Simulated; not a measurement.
Calculated with an electronic-structure code (gas phase, PBE0-D4/def2-TZVP geometries, no zero-point term in ΔE). CCSD(T)/CBS is the MP2 limit (def2-TZVPP, def2-QZVPP) plus CCSD(T) − MP2 in def2-TZVPP, frozen cores. This one scheme is used for every species. DFT in def2-TZVPP. HSE06 is defined as in plane-wave codes. Each species was taken in one conformer, which may not be the lowest.

Reaction (ligand exchange at a B–N bond): `FB(F)N[SiH3]` + ethanol → `CCOB(F)F` + `N[SiH3]`

`FB(F)N[SiH3]`:

```xyz
9

F    -0.774    2.593   -0.507
B    -0.234    1.386   -0.632
F     0.428    1.125   -1.756
N    -0.346    0.411    0.369
Si    0.314   -1.204    0.327
H    -0.860    0.681    1.194
H    -0.113   -1.861    1.587
H    -0.209   -1.957   -0.838
H     1.795   -1.174    0.255
```

`CCO`:

```xyz
9

C    -0.240   -0.838   -0.273
C    -0.233    0.590    0.228
O     1.025    0.990    0.731
H    -1.239   -1.127   -0.608
H     0.074   -1.524    0.516
H     0.440   -0.960   -1.122
H    -0.930    0.701    1.063
H    -0.570    1.272   -0.565
H     1.673    0.896    0.028
```

`CCOB(F)F`:

Z-matrix (Å, degrees):
```
C
C 1 1.509
H 1 1.091 2 110.7
H 1 1.092 2 111.0 3 -120.6
H 1 1.092 2 110.0 3 119.8
O 2 1.426 1 110.9 3 56.6
H 2 1.093 1 110.9 3 179.0
H 2 1.092 1 110.9 3 -60.8
B 6 1.338 2 121.9 1 93.1
F 9 1.329 6 122.9 2 1.4
F 9 1.321 6 119.5 2 -178.7
```

`N[SiH3]`:

Cartesian coordinates in Å:
```
N -0.037 1.001 -0.367
Si 0.039 -0.647 0.120
H 0.719 1.624 -0.133
H -0.918 1.487 -0.343
H 1.369 -1.179 -0.275
H -0.127 -0.906 1.582
H -1.044 -1.381 -0.584
```

```tsv
level	ΔE (eV)
HSE06-D4	-0.18
PBE-QIDH	-0.20
```

Task: What does CCSD(T)/CBS give? (Best estimate.)

Result: The calculation gave: -0.21 eV. The listed levels differ from it by 0.03, 0.01 eV.

Largest T1 diagnostic among the species: 0.012.

At CCSD(T), def2-SVP lies −0.04 eV from the extrapolated value and def2-TZVPP −0.01 eV. Leaving LDA and LC-ωPBE aside and taking each functional with its dispersion term where it has one, the values, not all of them listed here, spread over 0.08 eV, from B97M-V to revPBE-D4. In def2-TZVPP, CCSD(T) changes the Hartree–Fock value by +0.04 eV (the triples alone add +0.00 eV) and MP2 changes it by +0.04 eV.

CCSD(T)/CBS has its own doubt, a few kJ/mol and more with outer-core shells, so smaller differences from it don't rank the levels.

Wall-clock times of runs on species here (7 to 11 atoms): revPBE-D4/def2-TZVPP single point (4 runs), 0.55 to 3.1 s each on 2 to 4 threads; PBE0-D4/def2-TZVPP single point (4 runs), 0.6 to 4.5 s each on 2 to 4 threads; CCSD(T)/def2-SVP single point (4 runs), 0.3 to 14 s each on 2 to 4 threads; MP2/def2-QZVPP single point (3 runs), 15 to 38 s each on 2 to 4 threads; CCSD(T)/def2-QZVPP single point, 49 s on 4 threads; CCSD(T)/def2-TZVPP single point (4 runs), 3.6 s to 6.7 min each on 2 to 4 threads. They ran on Arm Neoverse N1 or Arm Neoverse V2 (where recorded). Some hosts were shared with other jobs. The program was a development build.
